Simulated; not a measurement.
Geometry (Å), basis def2-TZVP:
```xyz
5

N     -1.05680     0.25284    -0.05705
C      0.37648     0.45508    -0.05035
O      1.00953    -0.60916     0.00889
H     -1.36052    -0.66152     0.30999
H     -1.57699     1.03442     0.32032
```

Output of a run of the program:

```
WARN dft: RAYON_NUM_THREADS=1 ignored (pool sized by the plan → 1); use --threads N
Functional definition: PBE0
integrals: 0.02 GiB planned
574 factors; their error is unknown
mean field: 0.25 GiB planned
mean field evaluation 1: about -4601.1614 eV, gradient 2.3e1 eV
mean field evaluation 2: about -4600.5325 eV, gradient 3.0e1 eV
mean field evaluation 4: about -4602.2316 eV, gradient 9.0e-1 eV
mean field evaluation 8: about -4602.2328 eV, gradient 4.6e-2 eV
mean field evaluation 16: about -4602.2402 eV, gradient 7.1e-5 eV
mean field -4602.24021845 eV, -169.1292085174 hartree, gradient 7.1e-5 eV, S^2 0.000000; 0 other end points of the search recorded, 0 dependent functions left out
reference -4602.24023800 eV, -169.1292092359 hartree; 12, 12 occupied and 93, 93 virtual orbitals, 574 factors
Total energy: -4602.24023800 eV, -169.1292092359 hartree
```

Question: Write an input that produces this run.

Answer: Several could match; the one computed here: 
Input:
```yaml
crystal:
  periodic: [false, false, false]
  atoms:
    - {symbol: N, position_ang: [-1.05680351, 0.25284490, -0.05704666]}
    - {symbol: C, position_ang: [0.37648253, 0.45507724, -0.05035200]}
    - {symbol: O, position_ang: [1.00952981, -0.60916002, 0.00889062]}
    - {symbol: H, position_ang: [-1.36052142, -0.66151563, 0.30999442]}
    - {symbol: H, position_ang: [-1.57698767, 1.03441814, 0.32031923]}
basis:
  gaussian:
    orbitals: def2-TZVP
hamiltonian:
  xc: {name: PBE0}
total_charge: -1
```
